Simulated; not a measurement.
Values are calculated unless marked as measured or tabulated.
Fm2+, configuration [Rn] 5f12. Level of theory: Dirac Kohn-Sham, BLYP, spin-unpolarised, spherical densities, finite nucleus; open shells are shared between the two j in proportion to 2j + 1; Fermi nuclear charge, rms radius 5.89 fm (estimated from 0.836 A^(1/3) + 0.57 fm) (a radial shooting solver on a logarithmic mesh with Libxc functionals).

Normalised radial functions P(r) = r R(r) (large component), r in bohr:

```
   r/bohr * 6p3/2, o 5f5/2, + 5f7/2 (the largest magnitude, 1.01, reaches the edge; | marks zero, & curves that meet)
0.0005814                             &
0.0007817                             &
 0.001051                             &
 0.001413                             &
   0.0019                             &
 0.002554                             &
 0.003406                             &
  0.00458                             &*
 0.006158                             &*
 0.008279                             & *
  0.01113                             & *
  0.01485                             &  *
  0.01996                             &   *
  0.02683                             &   *
  0.03608                             +o  *
  0.04851                             |&*
  0.06521                           * | +o
  0.08698                        *    |    &
   0.1169                        *    |        &
   0.1572                             *            &
   0.2114                             |      *      &
   0.2842                             |      *  &
   0.3821                          *o+|
   0.5096             o+  *           |
   0.6852   o+                 *      |
   0.9212  &                          |        *
    1.239        &                    |                     *
    1.665               &             |                      *
    2.239                     +o      |              *
    2.986                         +o  |      *
    4.015                            &| *
    5.397                             &
```

6p3/2: eigenvalue -36.222 eV, 4 radial nodes at r = 0.0561, 0.157, 0.355, 0.789 bohr, <r> = 1.68 bohr, 90 % of the charge inside 2.45 bohr. 5f5/2: eigenvalue -20.440 eV, 1 radial node at r = 0.367 bohr, <r> = 1.09 bohr, 90 % of the charge inside 1.76 bohr. 5f7/2: eigenvalue -18.472 eV, 1 radial node at r = 0.373 bohr, <r> = 1.14 bohr, 90 % of the charge inside 1.85 bohr.

Time and hardware: the calculation behind this took 0.19 s of wall time on one thread (processor not recorded).
